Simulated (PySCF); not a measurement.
Input for PySCF:
```python
from pyscf import gto, scf, dft

mol = gto.Mole()
mol.atom = '''
    C    -0.77360000    0.27010000    0.08430000
    C     0.54870000   -0.42420000   -0.14430000
    I     2.22910000    0.84980000    0.34860000
    H    -0.88870000    0.55950000    1.12690000
    H    -1.58520000   -0.40850000   -0.17680000
    H    -0.85900000    1.16230000   -0.53280000
    H     0.64940000   -1.30750000    0.48120000
    H     0.67930000   -0.70150000   -1.18710000
'''
mol.basis = '6-311g**'
mol.charge = 1
mol.spin = 1
mol.verbose = 4
mol.build()

mf = dft.ROKS(mol)
mf.xc = 'pbe0'
mf.kernel()
```

Task: What does this run give for the Mulliken (on the basis functions themselves) charges in atom order, total energy, number of basis functions, nuclear repulsion energy?

Result: 
* **Mulliken (on the basis functions themselves) charges in atom order**: C1 -0.33, C2 -0.48, I3 0.74, H4 0.18, H5 0.20, H6 0.18, H7 0.26, H8 0.26
* **total energy**: -6997.8955 Eh
* **number of basis functions**: 128
* **nuclear repulsion energy**: 214.7482 Eh

These values belong to the state on which the SCF converged, which isn't shown to be the lowest.
